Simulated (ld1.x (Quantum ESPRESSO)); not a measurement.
Cutoff test, chlorine (Cl), PAW

```json
{
 "Element": "Cl (Z = 17)",
 "Generator": "ld1.x (Quantum ESPRESSO) 7.5",
 "Type": "PAW",
 "Functional": "PBE",
 "Relativity": "non-relativistic",
 "Frozen core": "[Ne]",
 "Valence charge": "7",
 "Reference configuration": "3s1 3p6",
 "Partial waves": "3s (bound): rcut 1.00, rcutus 1.20 bohr; 3s channel at -0.45 Ry: rcut 1.00, rcutus 1.20 bohr; 3p (bound): rcut 0.85, rcutus 1.05 bohr; 3p channel at -0.35 Ry: rcut 0.85, rcutus 1.05 bohr; 3d channel at 0.25 Ry: rcut 1.10, rcutus 1.35 bohr; 3d channel at 0.65 Ry: rcut 1.10, rcutus 1.35 bohr",
 "Local potential": "all-electron potential smoothed inside 0.85 bohr (lloc = -2)",
 "Core correction": "Bessel-smoothed model core inside 0.85 bohr",
 "Augmentation charge": "BESSEL, radius 0.95 bohr"
}
```

The pseudo-atom Hamiltonian at the reference potential is diagonalised in spherical Bessel functions j_l(qr) that vanish at 20 bohr, with q² up to the cutoff. All-electron valence levels (Ry): 3s -1.5559, 3p -0.6721.

**Question.** How do the lowest levels (Ry) of each channel move with the cutoff, and are there ghosts?

**Answer.**

| cutoff (Ry) | s #1 | p #1 | p #2 | d #1 | d #2 | f #1 | f #2 | Σ f·Δε (mRy) |
| --- | --- | --- | --- | --- | --- | --- | --- | --- |
| 8 | -1.4838 | -0.6173 | 0.0350 | 0.0750 | 0.1665 | 0.1194 | 0.2556 | 400.6 |
| 15 | -1.5238 | -0.6731 | 0.0338 | 0.0749 | 0.1650 | 0.1194 | 0.2556 | 38.4 |
| 30 | -1.5551 | -0.6741 | 0.0337 | 0.0747 | 0.1629 | 0.1194 | 0.2556 | 12.9 |
| 45 | -1.5555 | -0.6761 | 0.0192 | 0.0747 | 0.1624 | 0.1194 | 0.2556 | 24.3 |
| 70 | -1.5559 | -4.5869 | -0.6719 | 0.0747 | 0.1623 | 0.1194 | 0.2556 | 1.3 |
| 100 | -1.5559 | -5.1482 | -0.6720 | 0.0747 | 0.1623 | 0.1194 | 0.2556 | 0.3 |
| 400 | -1.5560 | -5.2095 | -0.6721 | 0.0747 | 0.1623 | 0.1194 | 0.2556 | 0.0 |

Result: ghost state, extra bound levels that the all-electron valence spectrum of the same l lacks: p at -70.9 eV (a true bound ghost makes a file unfit for plane-wave use); 10 mRy is reached at 50 Ry and 1 mRy at 80 Ry.

Test run stopped at test 6 of 7 (negative rho).

The calculation behind this took 1.5 s of wall time on one thread (processor not recorded).
